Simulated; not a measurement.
Results of a calculation; reference values are marked as such.
Neutral hassium inside a hard spherical wall (all orbitals vanish at R), configuration held at [Rn] 5f14 6d6 7s2 and not refilled when levels cross. Level of theory: scalar-relativistic Kohn-Sham, PBE, spin-polarised, spherical densities, point nucleus; open shells are filled with parallel spins first (spin-orbit coupling, left out, can overturn this in heavy ions) (a radial shooting solver on a logarithmic mesh with Libxc functionals). Eigenvalues in eV for spin up, with the zero of energy where the potential of the charges vanishes at infinity; a dash marks a level that is unbound or too diffuse for the functional's potential to be trusted. A positive occupied level is held by the wall or, in an anion where self-interaction has pushed it up, behind a barrier. The pressure on the wall is -dE/dV.

| R (bohr) | E (hartree) | kinetic (hartree) | e(6p) | e(5f) | e(7s) | e(6d) | e(7p, empty) | e(7d, empty) | pressure (GPa) |
|---|---|---|---|---|---|---|---|---|---|
| free | -42625.0433 | 55473.886 | -47.672 | -42.840 | -8.431 | -5.943 | -1.299 | - | 0 |
| 15 | -42625.0433 | 55473.886 | -47.672 | -42.840 | -8.431 | -5.943 | -1.295 | 1.384 | < 0.0001 |
| 12 | -42625.0433 | 55473.886 | -47.671 | -42.839 | -8.430 | -5.942 | -1.268 | 2.003 | 0.000218 |
| 10 | -42625.0432 | 55473.888 | -47.659 | -42.826 | -8.421 | -5.931 | -1.181 | 2.867 | 0.00447 |
| 8 | -42625.0412 | 55473.908 | -47.550 | -42.715 | -8.337 | -5.835 | -0.807 | 4.827 | 0.103 |
| 4 | -42624.4816 | 55476.988 | -40.760 | -35.326 | -0.976 | 0.576 | 13.260 | 34.581 | 125 |
| 2.5 | -42617.6552 | 55506.542 | -15.985 | -6.947 | 49.926 | 32.034 | 90.337 | 142.42 | 5650 |

Cost: 7 timed runs behind this took 0.37 to 0.43 s of wall time each (median 0.41 s), on one thread (processor not recorded).
